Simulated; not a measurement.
`[AlH2][O]C[SiH2][SiH3]` + `BN[SiH2]Cl` → `BN([SiH2][SiH3])[SiH2]Cl` + `C[O][AlH2]`  (ligand exchange at the Si–C bond)

Isolated molecules relaxed with PBE0-D4/def2-TZVP; ΔE leaves out vibrations. CCSD(T)/CBS is the MP2 limit (def2-TZVPP, def2-QZVPP) plus CCSD(T) − MP2 in def2-TZVPP, frozen cores. Functionals use def2-TZVPP. B3LYP here is the variant with VWN-RPA as its local correlation; programs differ in this. Each species was taken in one conformer, which may not be the lowest.

```
             level  ΔE (kcal/mol)  difference from CCSD(T)/CBS
           ωB97X-V          -12.9                          0.7
           ωB97M-V          -13.0                          0.6
            r2SCAN          -11.7                          1.9
             B3LYP          -10.5                          3.1
    MP2/def2-TZVPP          -14.8                         -1.2
SCS-MP2/def2-TZVPP          -14.6                         -1.0
   CCSD/def2-TZVPP          -13.6                          0.0
CCSD(T)/def2-TZVPP          -13.6                          0.0
    MP2/def2-QZVPP          -14.8                         -1.2
SCS-MP2/def2-QZVPP          -14.6                         -1.0
       CCSD(T)/CBS          -13.6                            0
```

Largest T1 diagnostic among the species: 0.014.

From PBE to PBE0 (25 % exact exchange), in def2-TZVPP and without D4, ΔE moves by −1.3 kcal/mol. The D4 term adds −2.8 kcal/mol with B3LYP and −1.6 kcal/mol with PBE0; it sums over pairs of atoms, weighted by their polarisabilities, and B3LYP, whose exchange is more repulsive, gets the larger term.

CCSD(T)/CBS has its own doubt, a few kJ/mol and more with outer-core shells, so smaller differences from it don't rank the levels.

Wall-clock times of runs on species here (8 to 15 atoms): PBE0-D4/def2-TZVPP single point (4 runs), 0.9 to 6.5 s each on 2 to 4 threads, plus one NVIDIA H100 GPU for one of the runs; PBE0-D4/def2-TZVP vibrational analysis (2 runs), 27 to 60 s each on 2 to 4 threads. They ran on AMD EPYC 7R13 or Arm Neoverse V2 (where recorded). Some hosts and some GPUs were shared, and the program was a development build.
